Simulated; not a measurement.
A set of 12 reactions (ligand exchange), with CCSD(T)/CBS values in kJ/mol:

| reaction | ΔE |
| --- | --- |
| `N[Si](N)(O)[SiH3]` + `O[SiH3]` → `N[Si](N)(O)O[SiH3]` + SiH₄ | -150.1 |
| `FC(F)(F)O[SiH](Cl)Cl` + CH₃SH → `CS[SiH](Cl)Cl` + `OC(F)(F)F` | 24.5 |
| `N[SiH](F)[O][SbH2]` + `C=N` → `C=[N][SbH2]` + `N[SiH](O)F` | 31.6 |
| `[NH2][AlH][SiH]([SiH3])Cl` + `BO` → `BO[SiH]([SiH3])Cl` + `[NH2][AlH2]` | -77.1 |
| `C[SiH](Cl)[NH][AlH2]` + HCl → `C[SiH](Cl)Cl` + `[NH2][AlH2]` | -30.3 |
| `C[SiH2][CH2][GeH3]` + `[SH][GaH2]` → `C[SiH2][S][GaH2]` + `[CH3][GeH3]` | -62.3 |
| `OC[SiH](F)F` + `[OH][GeH3]` → `F[SiH](F)[O][GeH3]` + CH₃OH | -159.1 |
| `[F][Zr]([SeH])([SeH])[SeH]` + H₂Se → `[SeH][Zr]([SeH])([SeH])[SeH]` + H–F | 59.9 |
| `B[SiH](O)[SiH3]` + HCl → `B[SiH]([SiH3])Cl` + H₂O | -20.0 |
| `[ZnH][O][GeH3]` + CH₃SH → `C[S][ZnH]` + `[OH][GeH3]` | -20.6 |
| `N=[CH][Al]([SH])[Cl]` + HBr → `[SH][Al]([Cl])[Br]` + `C=N` | -168.8 |
| `C=C[Si](O)(O)F` + H₂Se → `O[Si](O)(F)[SeH]` + `C=C` | -50.2 |

Isolated molecules relaxed with PBE0-D4/def2-TZVP; ΔE leaves out vibrations. CBS: MP2 limit from def2 TZ/QZ plus the TZ coupled-cluster correction, frozen cores. This one scheme is used for every species. Functionals use def2-TZVPP. B3LYP here is the variant with VWN-RPA as its local correlation; programs differ in this. def2 core potentials past Kr. For Br, Ga, Ge, Sb, Se, Zr outer-core shells are correlated without core-valence functions, which leaves a few kJ/mol of doubt a bond. Scalar relativity is left out up to krypton. One conformer a species, not always the lowest.

Give the mean, mean absolute and largest difference (level minus CCSD(T)/CBS, kJ/mol) for: PBE-D4, r2SCAN-D4, B3LYP-D4, ωB97X-V, ωB97M-V, PBE0, HF/def2-TZVPP, MP2/def2-TZVPP, SCS-MP2/def2-TZVPP, CCSD(T)/def2-TZVPP, MP2/def2-QZVPP, SCS-MP2/def2-QZVPP, HF/CBS(def2), MP2/CBS(def2). (Estimate.)

The calculation gave: 
```
             level  mean  mean absolute  largest
            PBE-D4   5.5           11.5     27.6
         r2SCAN-D4   2.1            4.6     19.5
          B3LYP-D4   2.8            3.4     18.1
           ωB97X-V   4.2            4.9     30.2
           ωB97M-V   2.3            4.8     22.9
              PBE0   2.6            8.3     17.4
     HF/def2-TZVPP  -2.4           14.2     33.9
    MP2/def2-TZVPP  -3.0            4.3    -15.7
SCS-MP2/def2-TZVPP  -0.6            4.4    -10.9
CCSD(T)/def2-TZVPP   2.4            3.3      5.7
    MP2/def2-QZVPP  -4.3            4.8    -16.0
SCS-MP2/def2-QZVPP  -1.8            3.7    -11.7
      HF/CBS(def2)  -2.0           15.7     36.6
     MP2/CBS(def2)  -5.5            5.5    -17.7
```

The largest T1 diagnostic in the set is 0.016, for `[ZnH][O][GeH3]` (customary mark 0.02).

CCSD(T)/CBS is a level of theory with its own doubt, and the functionals carry their triple-zeta basis error, so these figures describe this set and don't rank the functionals.

Wall times of runs on species here (2 to 14 atoms): PBE-D4/def2-TZVPP single point (42 runs), 0.2 to 10 s each on 2 to 4 threads, plus one NVIDIA H100 GPU for 6 of the runs; wB97X-V/def2-TZVPP single point (42 runs), 0.4 to 22 s each on 2 to 4 threads, plus one NVIDIA H100 GPU for 6 of the runs; CCSD(T)/def2-TZVPP single point (40 runs), 0.25 s to 8.5 min each on 2 to 4 threads, plus one NVIDIA H100 GPU for 9 of the runs; PBE0-D4/def2-TZVP vibrational analysis (34 runs), 0.8 s to 8.4 min each on 2 to 4 threads, plus one NVIDIA H100 GPU for 3 of the runs. They ran on various AMD EPYC, Arm Neoverse and Intel Xeon processors (where recorded). Some hosts and some GPUs were shared with other jobs. The program was a development build.
